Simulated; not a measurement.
An input meant for V(en)(acac)2 (C₁₂H₂₂N₂O₄V) (charge 0, quartet; with a point charge).

```yaml
crystal:
  periodic: [false, false, false]
  atoms:
    - {symbol: V, position_ang: [0.075965, 0.001177, 0.072107]}
    - {symbol: N, position_ang: [0.270870, 0.044807, 2.269372]}
    - {symbol: C, position_ang: [1.660157, -0.318865, 2.600213]}
    - {symbol: C, position_ang: [2.612851, 0.380352, 1.628214]}
    - {symbol: N, position_ang: [2.275663, -0.010204, 0.247803]}
    - {symbol: H, position_ang: [0.024185, 0.983657, 2.613143]}
    - {symbol: H, position_ang: [-0.401790, -0.621465, 2.668926]}
    - {symbol: H, position_ang: [1.945436, -0.077117, 3.649551]}
    - {symbol: H, position_ang: [1.747469, -1.418081, 2.473671]}
    - {symbol: H, position_ang: [2.469681, 1.478686, 1.699257]}
    - {symbol: H, position_ang: [3.668260, 0.159345, 1.907928]}
    - {symbol: H, position_ang: [2.629494, -0.948469, 0.013713]}
    - {symbol: H, position_ang: [2.661180, 0.649982, -0.438842]}
    - {symbol: O, position_ang: [-1.897523, 0.069747, 0.255745]}
    - {symbol: C, position_ang: [-2.603253, 1.133387, 0.449505]}
    - {symbol: C, position_ang: [-4.092708, 0.903068, 0.584807]}
    - {symbol: C, position_ang: [-2.086894, 2.450981, 0.537732]}
    - {symbol: C, position_ang: [-0.730750, 2.823149, 0.371872]}
    - {symbol: C, position_ang: [-0.335173, 4.282801, 0.433997]}
    - {symbol: O, position_ang: [0.233533, 1.992616, 0.139990]}
    - {symbol: H, position_ang: [-4.646619, 1.817997, 0.869605]}
    - {symbol: H, position_ang: [-4.501782, 0.526469, -0.378034]}
    - {symbol: H, position_ang: [-4.283444, 0.107658, 1.335926]}
    - {symbol: H, position_ang: [-2.809826, 3.260305, 0.714949]}
    - {symbol: H, position_ang: [-1.167301, 4.939863, 0.752631]}
    - {symbol: H, position_ang: [0.015928, 4.619346, -0.566382]}
    - {symbol: H, position_ang: [0.522015, 4.417832, 1.128170]}
    - {symbol: O, position_ang: [0.170769, -1.986363, 0.256287]}
    - {symbol: C, position_ang: [0.399508, -2.827871, -0.698965]}
    - {symbol: C, position_ang: [0.479814, -4.281243, -0.284058]}
    - {symbol: C, position_ang: [0.545756, -2.473031, -2.061965]}
    - {symbol: C, position_ang: [0.438989, -1.163686, -2.595111]}
    - {symbol: C, position_ang: [0.555362, -0.952420, -4.088944]}
    - {symbol: O, position_ang: [0.240459, -0.092762, -1.902077]}
    - {symbol: H, position_ang: [0.794899, -4.947044, -1.110587]}
    - {symbol: H, position_ang: [1.184984, -4.397727, 0.566841]}
    - {symbol: H, position_ang: [-0.513285, -4.622020, 0.083342]}
    - {symbol: H, position_ang: [0.722659, -3.290470, -2.775741]}
    - {symbol: H, position_ang: [0.836789, -1.872975, -4.634409]}
    - {symbol: H, position_ang: [1.300999, -0.157260, -4.299578]}
    - {symbol: H, position_ang: [-0.413325, -0.584173, -4.490595]}
basis:
  gaussian: {orbitals: 6-31G, point_charges: [{charge: 0.50, position_ang: [8.223, -0.472, -0.449]}]}
magnetization: {spin_polarized: true, initial_magnetization: 3}
hamiltonian: {xc: {name: B3LYP-D3}}
scf: {omitted_lower_state_checks: [starts]}
```

```sh
$ dft run in.yaml --threads 2 --pin off --events-out ev --progress --plain --max-ram 32768MiB --backend cuda --devices 0, --max-vram 18GiB
```

(1) Predict how the program answers.

Results:

(1) The program refused the input. The method's name isn't one that the program takes here.
```
Error: YAML parse error: error: line 48 column 19: hamiltonian.xc: no functional is named "B3LYP-D3"; the names, which are not case-sensitive, are SVWN5, SPW92, PBE, PBE0, PBEsol, revPBE, revPBE0, RPBE, rPW86-PBE, HSE06, wPBEh, LC-wPBE, HISS, HF, BLYP, B3LYP, B3LYP5, BHLYP, CAM-B3LYP, r2SCAN, r2SCANh, r2SCAN0, r2SCAN50, B97, wB97, wB97X, wB97X-V, B97M-V, wB97M-V, B2PLYP, B2GP-PLYP, PBE0-DH, PBE-QIDH
46 |   gaussian: {orbitals: 6-31G, point_charges: [{charge: 0.50, position_ang: [8.223, …
47 | magnetization: {spin_polarized: true, initial_magnetization: 3}
48 | hamiltonian: {xc: {name: B3LYP-D3}}
49 | scf: {omitted_lower_state_checks: [starts]}
```

Time and hardware: the run behind this (41 atoms in its input) lasted 0.05 s of wall time on one NVIDIA H100 GPU, with 2 threads of AMD EPYC 7R13. The host and GPU were shared, and the program was a development build.
